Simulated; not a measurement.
The numbers below are computed, except where a source is named.
All-electron atom: Nd+ in [Xe] 4f4.5 6s0.5 (fractional occupations, a model configuration).

Code: a radial shooting solver on a logarithmic mesh with Libxc functionals. Model: Dirac Kohn-Sham, PW91, spin-unpolarised, spherical densities, finite nucleus; open shells are shared between the two j in proportion to 2j + 1; Fermi nuclear charge, rms radius 4.9123 fm.

Energy parts (eV):
| part | energy |
|---|---|
| total | -262053.67 |
| kinetic | 282572.00 |
| electron-nucleus | -640069.80 |
| Hartree | 101548.79 |
| exchange-correlation | -6104.65 |

Orbitals (lengths in bohr, moments of r in powers of bohr; <r^-3> diverges for s and p1/2; r(max) is where P^2 peaks; r(90%) holds 90 % of the orbital's charge):
| orbital | occ. | eigenvalue (eV) | <1/r> | <r^-3> | r(90%) | r(max) |
|---|---|---|---|---|---|---|
| 1s1/2 | 2 | -43364.61 | 66.05 | - | 0.0426 | 0.01510 |
| 2s1/2 | 2 | -7013.132 | 15.63 | - | 0.156 | 0.08565 |
| 2p1/2 | 2 | -6635.824 | 15.62 | - | 0.139 | 0.06507 |
| 2p3/2 | 4 | -6115.564 | 14.03 | 7953 | 0.147 | 0.07052 |
| 3s1/2 | 2 | -1523.109 | 5.664 | - | 0.391 | 0.2439 |
| 3p1/2 | 2 | -1361.838 | 5.579 | - | 0.384 | 0.2308 |
| 3p3/2 | 4 | -1257.980 | 5.182 | 1634 | 0.401 | 0.2425 |
| 3d3/2 | 4 | -976.8617 | 5.052 | 270.3 | 0.374 | 0.1941 |
| 3d5/2 | 6 | -954.4079 | 4.952 | 244.0 | 0.380 | 0.1974 |
| 4s1/2 | 2 | -304.7214 | 2.352 | - | 0.873 | 0.5656 |
| 4p1/2 | 2 | -243.8699 | 2.246 | - | 0.909 | 0.5731 |
| 4p3/2 | 4 | -221.3748 | 2.114 | 354.7 | 0.950 | 0.5981 |
| 4d3/2 | 4 | -121.3648 | 1.891 | 48.83 | 1.06 | 0.6144 |
| 4d5/2 | 6 | -117.3989 | 1.858 | 43.58 | 1.07 | 0.6226 |
| 4f5/2 | 1.92857 | -5.0538 | 1.209 | 4.680 | 2.17 | 0.6646 |
| 4f7/2 | 2.57143 | -4.6753 | 1.188 | 4.487 | 2.25 | 0.6701 |
| 5s1/2 | 2 | -44.1176 | 0.8940 | - | 2.14 | 1.327 |
| 5p1/2 | 2 | -28.1404 | 0.7797 | - | 2.48 | 1.459 |
| 5p3/2 | 4 | -25.2114 | 0.7323 | 45.50 | 2.62 | 1.535 |
| 5d3/2 | 0 | -6.3242 | 0.4326 | 2.289 | 4.84 | 2.232 |
| 5d5/2 | 0 | -6.1444 | 0.4221 | 1.989 | 4.96 | 2.281 |
| 6s1/2 | 0.5 | -7.5009 | 0.3030 | - | 6.08 | 3.620 |
| 6p1/2 | 0 | -4.9462 | 0.2376 | - | 7.68 | 4.530 |
| 6p3/2 | 0 | -4.6976 | 0.2268 | 3.928 | 7.97 | 4.765 |

The highest occupied level is 4f7/2 at -4.675 eV. The configuration is held as typed, so some empty levels lie below it. The density falls to 0.001 e/bohr^3 at r = 4.25 bohr. The electron density at the nucleus is 4.536e+05 e/bohr^3.

Time and hardware: the run behind this took 0.25 s on one thread (processor not recorded).
